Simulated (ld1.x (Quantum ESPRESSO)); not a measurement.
# Pseudopotential generation for selenium: PAW, Wu–Cohen, fully relativistic.

ld1.x (Quantum ESPRESSO) 7.5 was run on this input:

```
&input
   title='Se', zed=34., rel=2, dft='WC', iswitch=3,
   config='[Ar] 3d10 4s2 4p3.75 4d-2', rel_dist='average',
   nld=5, rlderiv=1.95, eminld=-3.0, emaxld=5.0, deld=0.02
 /
 &inputp
   pseudotype=3, lpaw=.true., tm=.true., lloc=-1, rcloc=1.15,
   nlcc=.true., new_core_ps=.true., rcore=0.70,
   which_augfun='GAUSS', rmatch_augfun=1.05,
   file_pseudopw='Se.UPF', file_wfcaegen='ae.wfc', file_wfcncgen='nc.wfc', file_beta='beta', file_chi='chi', file_wfcusgen='us.wfc'
 /
5
4S  1  0   2.00   0.00  1.40  1.50  0.0
4S  1  0   0.00   0.10  1.40  1.50  0.0
4P  2  1   3.75   0.00  1.45  1.80  0.0
4P  2  1   0.00   1.90  1.45  1.80  0.0
4D  3  2  -2.00   0.10  1.45  1.70  0.0
 &test
   configts(1)='4s2 4p3.75'
 /
```

Command:

```bash
ld1.x < Se.in > Se.out
```

The program printed (shortened: banner, matrices, multipoles, cross overlaps and the repeated all-electron block are left out):

```
[... start of the log left out ...]

      Computing core charge for nlcc:

       r > 0.70 : true rho core
      Core charge pseudized with two Bessel functions
      Integrated core pseudo-charge :  21.19

     Fully relativistic calculation: |psi|^2

     Wfc 4S LC norm =  0.99990235 SC norm =  0.00009352 missing  0.00000413
     Speed at rcutus      1.176 a.u.,  v/c =  0.008582,  (v/c)^2 =  0.00007365

     Wfc 4P LC norm =  0.99993584 SC norm =  0.00006380 missing  0.00000036
     Speed at rcutus      0.907 a.u.,  v/c =  0.006617,  (v/c)^2 =  0.00004379

     Wfc 4P LC norm =  0.99993826 SC norm =  0.00005375 missing  0.00000798
     Speed at rcutus      0.907 a.u.,  v/c =  0.006617,  (v/c)^2 =  0.00004378
      Wfc-us  4S rcutus= 1.490  Estimated cut-off energy=    19.94 Ry
      Wfc-us  4S rcutus= 1.490  Estimated cut-off energy=    22.30 Ry
      Wfc-us  4P rcutus= 1.820  Estimated cut-off energy=    22.72 Ry
      Wfc-us  4P rcutus= 1.820  Estimated cut-off energy=    22.64 Ry
      Wfc-us  4P rcutus= 1.820  Estimated cut-off energy=    29.34 Ry
      Wfc-us  4P rcutus= 1.820  Estimated cut-off energy=    28.85 Ry
      Wfc-us  4D rcutus= 1.688  Estimated cut-off energy=    36.26 Ry
      Wfc-us  4D rcutus= 1.688  Estimated cut-off energy=    36.23 Ry

     Required augmentation: GAUSS   radius:    1.050000
     Message from routine us2paw:
     GAUSS augmentation functions are ususally harder than BESSEL; use BESSEL instead unless you have discontinuity in local potential

 %%%%%%%%%%%%%%%%%%%%%%%%%%%%%%%%%%%%%%%%%%%%%%%%%%%%%%%%%%%%%%%%%%%%%%%%%%%%%%
     Error in routine new_paw_hamiltonian (1):
     negative rho
 %%%%%%%%%%%%%%%%%%%%%%%%%%%%%%%%%%%%%%%%%%%%%%%%%%%%%%%%%%%%%%%%%%%%%%%%%%%%%%

     stopping ...
```

The run stopped because the spherical valence density built from the smooth waves and the augmentation charge turned negative at some radius.

The run took about 0.17 s on one core of a shared server CPU.
